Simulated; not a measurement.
Consider the formal exchange of groups at a B–C bond: `CBCOC` + `C=CF` → `C=C(F)BC` + `COC`.

Computed with an electronic-structure code on PBE0-D4/def2-TZVP structures; ΔE is electronic, products minus reactants. CCSD(T)/CBS adds triple-zeta CCSD(T) − MP2 to the extrapolated MP2 energy (def2 sets, frozen cores). One conformer a species, not always the lowest.

`CBCOC`:

```xyz
14

C     0.421    2.181   -0.192
B    -0.123    1.194    0.872
C    -0.284   -0.336    0.628
O     0.071   -0.757   -0.664
C    -0.094   -2.134   -0.848
H     1.498    2.275    0.023
H     0.016    3.192   -0.109
H     0.341    1.816   -1.217
H    -0.411    1.575    1.976
H     0.304   -0.876    1.396
H    -1.334   -0.608    0.859
H     0.202   -2.371   -1.871
H    -1.140   -2.439   -0.700
H     0.533   -2.713   -0.154
```

`C=CF`:

```xyz
6

C     0.668   -0.071   -0.203
C    -0.590   -0.009    0.180
F    -1.225    1.153    0.365
H     1.249    0.824   -0.387
H     1.132   -1.038   -0.337
H    -1.233   -0.859    0.382
```

`C=C(F)BC`:

Cartesian coordinates in Å:
```
C 0.851 1.479 -0.491
C 0.959 0.549 0.456
F 1.972 0.679 1.345
B 0.035 -0.681 0.641
C -1.181 -0.990 -0.276
H 0.055 1.409 -1.219
H 1.541 2.313 -0.557
H 0.289 -1.420 1.549
H -1.070 -1.997 -0.696
H -2.086 -1.049 0.341
H -1.366 -0.292 -1.094
```

`COC`:

Z-matrix (Å, degrees):
```
C
O 1 1.399
H 1 1.090 2 107.7
H 1 1.100 2 111.6 3 119.4
H 1 1.100 2 111.6 3 -119.4
C 2 1.399 1 112.1 3 -180.0
H 6 1.100 2 111.6 1 60.6
H 6 1.090 2 107.7 1 -179.9
H 6 1.100 2 111.6 1 -60.5
```

```json
{"species": "`CBCOC`", "CCSD(T)/CBS(def2) energy (Eh)": "-219.51663"}
{"species": "`C=CF`", "CCSD(T)/CBS(def2) energy (Eh)": "-177.66469"}
{"species": "`C=C(F)BC`", "CCSD(T)/CBS(def2) energy (Eh)": "-242.32614"}
{"species": "`COC`", "CCSD(T)/CBS(def2) energy (Eh)": "-154.86276"}
```

Problem. Work out ΔE.

Solution. ΔE = (-242.32614) + (-154.86276) − (-219.51663) − (-177.66469) = -0.00758 Eh = -19.9 kJ/mol.

Largest T1 diagnostic among the species: 0.012.

Wall times of runs on species here (6 to 14 atoms): PBE0-D4/def2-TZVP relaxation (4 runs), 6 to 33 s each; PBE0-D4/def2-TZVP vibrational analysis (3 runs), 30 to 59 s each. They ran on 2 to 4 threads of various Arm Neoverse and Intel Xeon processors (where recorded). Some hosts were shared, so the times are rough. The program was a development build.
